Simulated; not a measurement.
Conformers of `CC(C)CCSCCC(C)C`, each relaxed with PBE0-D4/def2-TZVP. CBS adds the triple-zeta coupled-cluster correction to the MP2 limit.

Not all of them had a frequency check.

Conformer A:

Cartesian coordinates in Å:
```
C 0.510 -1.319 4.296
C 0.662 -0.379 3.109
C 0.478 1.070 3.534
C -0.310 -0.783 2.003
C -0.287 0.074 0.748
S 1.360 0.063 -0.003
C 1.137 1.192 -1.402
C 0.848 0.520 -2.735
C -0.462 -0.254 -2.828
C -0.521 -1.028 -4.137
C -1.676 0.653 -2.691
H 0.659 -2.361 4.001
H 1.234 -1.085 5.081
H -0.491 -1.236 4.732
H 1.681 -0.486 2.718
H 1.145 1.319 4.363
H 0.700 1.761 2.718
H -0.549 1.252 3.868
H -1.331 -0.753 2.405
H -0.120 -1.825 1.725
H -0.555 1.109 0.980
H -1.018 -0.309 0.034
H 0.364 1.914 -1.129
H 2.072 1.752 -1.474
H 0.860 1.292 -3.517
H 1.676 -0.160 -2.962
H -0.470 -0.983 -2.008
H 0.321 -1.717 -4.229
H -1.443 -1.611 -4.212
H -0.490 -0.346 -4.994
H -1.685 1.199 -1.745
H -2.603 0.077 -2.745
H -1.698 1.391 -3.500
```

Conformer B:

Cartesian coordinates in Å:
```
C 0.590 -0.371 3.502
C -0.060 -1.496 2.707
C 0.441 -2.857 3.174
C 0.091 -1.307 1.194
C 1.522 -1.326 0.685
S 1.704 -1.230 -1.109
C 1.072 0.430 -1.461
C -0.368 0.463 -1.944
C -0.922 1.870 -2.164
C -0.171 2.627 -3.251
C -2.407 1.801 -2.491
H 0.359 -0.463 4.566
H 1.679 -0.388 3.405
H 0.240 0.609 3.166
H -1.138 -1.458 2.907
H 1.526 -2.944 3.068
H -0.018 -3.668 2.602
H 0.206 -3.016 4.229
H -0.473 -2.087 0.673
H -0.373 -0.353 0.920
H 2.116 -0.524 1.131
H 2.014 -2.267 0.943
H 1.742 0.849 -2.214
H 1.198 1.034 -0.557
H -1.000 -0.062 -1.222
H -0.444 -0.106 -2.878
H -0.808 2.424 -1.222
H -0.606 3.617 -3.408
H 0.883 2.768 -3.005
H -0.223 2.087 -4.202
H -2.966 1.290 -1.704
H -2.833 2.800 -2.614
H -2.571 1.253 -3.425
```

Which is lowest in electronic energy at CCSD(T)/CBS (frozen core, def2 sets), and by how much? (An estimate is asked.)

The calculation gave: A; B lies 4.9 kJ/mol higher.

Give the energies relative to A (kJ/mol) with ωB97X-V/def2-TZVPP, B2PLYP/def2-TZVPP, r2SCAN/def2-TZVPP, PBE0/def2-TZVPP, SCS-MP2/def2-TZVPP, CCSD/def2-TZVPP, HF/def2-QZVPP. (An estimate is asked.)

The calculation gave: 
```json
{"level": "ωB97X-V/def2-TZVPP", "B": "4.8"}
{"level": "B2PLYP/def2-TZVPP", "B": "2.9"}
{"level": "r2SCAN/def2-TZVPP", "B": "4.7"}
{"level": "PBE0/def2-TZVPP", "B": "2.9"}
{"level": "SCS-MP2/def2-TZVPP", "B": "4.6"}
{"level": "CCSD/def2-TZVPP", "B": "4.0"}
{"level": "HF/def2-QZVPP", "B": "-1.4"}
```

Wall times of runs on species here (33 atoms): PBE0-D4/def2-TZVPP single point (2 runs), 2.3 s each; wB97X-V/def2-TZVPP single point (2 runs), 3.4 s each; MP2/def2-QZVPP single point (2 runs), 7.5 to 8 s each; PBE0-D4/def2-TZVP relaxation (2 runs), 21 to 35 s each; CCSD(T)/def2-TZVPP single point (2 runs), 1.7 min each. They ran on one NVIDIA H100 GPU, with 11 threads of AMD EPYC 7R13. The hosts were shared, so the times are rough. The program was a development build.
